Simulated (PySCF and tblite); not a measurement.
Results of a calculation; reference values are marked as such.
Stationary points of C5H7FSi at PBE0-D3(BJ)/def2-SVP, in Å:

Structure A

```
 1 F     3.740    0.822    2.073
 2 C     2.815    0.857    1.126
 3 C     1.487    0.638    1.292
 4 C     0.867    0.706   -0.056
 5 Si    0.373   -1.083   -0.522
 6 C     1.979    1.086   -0.965
 7 C     3.137    1.132   -0.256
 8 H     0.973    0.413    2.225
 9 H    -0.043    1.324   -0.141
10 H    -0.676   -1.573    0.423
11 H     1.586   -1.945   -0.442
12 H    -0.193   -1.115   -1.907
13 H     1.864    1.256   -2.036
14 H     4.141    1.330   -0.631
```

Structure B

```
 1 F     2.293    0.306    1.828
 2 C     1.267    0.495    1.010
 3 C    -0.065    0.563    1.425
 4 C    -0.851    0.697    0.258
 5 Si   -0.868   -1.219   -0.694
 6 C     0.059    0.699   -0.885
 7 C     1.373    0.566   -0.381
 8 H    -0.424    0.476    2.448
 9 H    -1.890    1.030    0.222
10 H    -2.278   -1.565   -0.313
11 H     0.119   -2.004    0.088
12 H    -0.815   -1.562   -2.155
13 H    -0.209    1.035   -1.889
14 H     2.290    0.482   -0.961
```

Level: PBE0/pcSseg-1 + D3(BJ) on PBE0-D3(BJ)/def2-SVP stationary points, with GFN2-xTB thermal terms.

Question: Which structure is a saddle point, and along which motion?

Answer: B: one imaginary mode (268i cm⁻¹ at GFN2-xTB, mostly on C4, C6, Si5), along the shift of Si5 from C4 to C6.

Question: Give their symmetry and energies above the lowest.

Answer: A C1, 0.0 kcal/mol; B Cs, 13.4 kcal/mol.

Cost: the run behind this (14 atoms in its input) took 3.6 min of wall time on one thread of Arm Neoverse N1, with a peak memory of 0.77 GiB. The host was shared with other jobs, which can slow a run.
